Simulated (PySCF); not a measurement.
**SMILES C=CC(=C)CC(=C)C#N, C$_{8}$H$_{9}$N**

Geometry:
| atom | x (Å) | y (Å) | z (Å) |
| --- | --- | --- | --- |
| C1 | 2.073 | 0.811 | 0.430 |
| C2 | 1.753 | -0.397 | -0.019 |
| C3 | 0.532 | -0.770 | -0.719 |
| C4 | 0.326 | -2.033 | -1.089 |
| C5 | -0.513 | 0.289 | -0.982 |
| C6 | -1.319 | 0.551 | 0.265 |
| C7 | -1.508 | 1.746 | 0.817 |
| C8 | -1.905 | -0.600 | 0.848 |
| N9 | -2.382 | -1.538 | 1.303 |
| H10 | 1.431 | 1.667 | 0.320 |
| H11 | 3.004 | 0.986 | 0.940 |
| H12 | 2.446 | -1.215 | 0.132 |
| H13 | 1.048 | -2.805 | -0.887 |
| H14 | -0.573 | -2.342 | -1.596 |
| H15 | -1.190 | -0.071 | -1.762 |
| H16 | -0.053 | 1.217 | -1.323 |
| H17 | -2.100 | 1.872 | 1.707 |
| H18 | -1.081 | 2.638 | 0.389 |

Computed with GIAO HCTH407/pcseg-1 magnetisability, rotational g tensor and spin-rotation constants, non-relativistic, gas phase (PySCF 2.14.0). Geometry: GFN2-xTB.

(1) Give the nuclear spin-rotation constants along the inertial axes (H = +C I·J) beside the isotropic shieldings.

## Answers

(1) Rotational constants 2.1444, 1.4065, 1.0450 GHz. A star marks the isotopologue with that one atom substituted, in its own axes.
```
atom  isotope  Caa (kHz)  Cbb (kHz)  Ccc (kHz)  mean (kHz)  σ (ppm)
  N9      14N      0.344      0.171      0.181       0.232    -18.2
 H10       1H     -0.105     -0.016     -0.073      -0.064     26.5
 H11       1H     -0.041     -0.115     -0.029      -0.062     26.5
 H12       1H     -0.063     -0.040     -0.051      -0.051     25.4
 H13       1H     -0.092     -0.041     -0.057      -0.063     26.3
 H14       1H     -0.065     -0.071     -0.046      -0.061     26.3
 H15       1H     -0.190     -0.095     -0.018      -0.101     28.8
 H16       1H     -0.151     -0.025     -0.083      -0.086     28.5
 H17       1H      0.029     -0.125     -0.050      -0.049     25.8
 H18       1H     -0.135      0.011     -0.075      -0.066     26.0
  C1     13C*      0.591      0.423      0.268       0.427     78.6
  C2     13C*      0.697      0.472      0.305       0.491     53.1
  C3     13C*      0.690      0.499      0.310       0.500     49.2
  C4     13C*      0.634      0.439      0.287       0.453     68.1
  C5     13C*      0.362      0.262      0.177       0.267    147.1
  C6     13C*      0.681      0.454      0.272       0.469     64.6
  C7     13C*      0.687      0.460      0.271       0.472     62.2
  C8     13C*      0.669      0.276      0.343       0.429     79.0
```
For the geometry as given, no vibrational averaging.

The PySCF run behind this (18 atoms in its input) took 37 s of wall time on one thread of Arm Neoverse V2, with a peak memory of 0.67 GiB. The host was shared, so the time is rough.
